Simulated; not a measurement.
Results of a calculation; reference values are marked as such.
Species: the francium ion Fr61+. Configuration: [Ar] 3d8 (the NIST ground configuration).

Level of theory: scalar-relativistic Kohn-Sham, SCAN, spin-polarised, spherical densities, finite nucleus; open shells are filled with parallel spins first (spin-orbit coupling, left out, can overturn this in heavy ions); meta-GGA in the generalised Kohn-Sham scheme; Fermi nuclear charge, rms radius 5.6951 fm (a radial shooting solver on a logarithmic mesh with Libxc functionals).

Energy parts (eV):
part                       energy
total                  -567307.68
kinetic                 664414.32
electron-nucleus      -1306368.73
Hartree                  82219.65
exchange-correlation     -7572.91

Orbitals (lengths in bohr, moments of r in powers of bohr; r(max) is where P^2 peaks):
| orbital | occ. | eigenvalue (eV) | <1/r> | r(max) |
|---|---|---|---|---|
| 1s up | 1 | -105430.7 | 111.4 | 0.008952 |
| 1s down | 1 | -105430.2 | 111.4 | 0.008952 |
| 2s up | 1 | -22509.21 | 26.32 | 0.05241 |
| 2s down | 1 | -22498.79 | 26.33 | 0.05240 |
| 2p up | 3 | -19644.12 | 22.58 | 0.04416 |
| 2p down | 3 | -19634.68 | 22.59 | 0.04415 |
| 3s up | 1 | -8234.835 | 10.04 | 0.1458 |
| 3s down | 1 | -8218.357 | 10.03 | 0.1459 |
| 3p up | 3 | -7410.333 | 8.989 | 0.1464 |
| 3p down | 3 | -7394.282 | 8.977 | 0.1465 |
| 3d up | 5 | -6690.635 | 8.387 | 0.1186 |
| 3d down | 3 | -6671.772 | 8.380 | 0.1186 |

The highest occupied level is 3d down at -6671.8 eV. Spin moment in Bohr magnetons: 2. Summed over all electrons, <r^2> = 0.4470 bohr^2, which gives a Langevin (diamagnetic) susceptibility term of -0.354 x 10^-6 cm^3/mol.

Empty levels of this run are not shown, since the potential may be unsettled where no density lies.

The run behind this needed 0.14 s (wall time) on one thread (processor not recorded).
